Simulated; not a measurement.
Reactions of C3H10Si2, SMILES `CC=C[SiH2][SiH3]`.

Isolated molecules relaxed with PBE0-D4/def2-TZVP; ΔE leaves out vibrations. CBS: MP2 limit from def2 TZ/QZ plus the TZ coupled-cluster correction, frozen cores. This one scheme is used for every species. Double bonds are as drawn, so ΔE can hold a change between cis and trans. For Se outer-core shells are correlated without core-valence functions, which leaves a few kJ/mol of doubt a bond. Scalar relativity is left out up to krypton. One conformer a species, not always the lowest.

Question: Order these by ΔE at CCSD(T)/CBS, lowest first. (Best estimate.)
A. `C/C=C/[SiH2][SiH3]` + `O[SiH2]SC[SiH3]` → `O[SiH2]S[SiH2][SiH3]` + `C/C=C\C[SiH3]`
B. `C/C=C/[SiH2][SiH3]` + H₂ → `C=C[SiH2][SiH3]` + CH₄
C. `C/C=C/[SiH2][SiH3]` + `BN[SiH2]Cl` → `BN([SiH2][SiH3])[SiH2]Cl` + `C=CC`
D. `C/C=C/[SiH2][SiH3]` + `[NH2][AlH][SiH2]S` → `CS[SiH2][AlH][NH2]` + `C=C[SiH2][SiH3]`
E. `C/C=C/[SiH2][SiH3]` + H₂Se → `[SiH3][SiH2][SeH]` + `C=CC`
F. `C/C=C/[SiH2][SiH3]` + `C=COBC` → `CBO[SiH2][SiH3]` + `C=C/C=C/C`
G. `C/C=C/[SiH2][SiH3]` → `CC=C([SiH3])[SiH3]`

Answer: F (-33.6 kcal/mol), A (-20.3 kcal/mol), E (-14.7 kcal/mol), B (-12.8 kcal/mol), C (-8.9 kcal/mol), G (+0.1 kcal/mol), D (+6.5 kcal/mol).

Largest T1 diagnostic: 0.013, for `C=COBC`.

Wall times of runs on species here: PBE0-D4/def2-TZVP vibrational analysis (11 runs), 0.15 s to 4.1 min each. They ran on 2 to 4 threads of various AMD EPYC, Arm Neoverse and Intel Xeon processors (where recorded). Some shared hosts; development build.
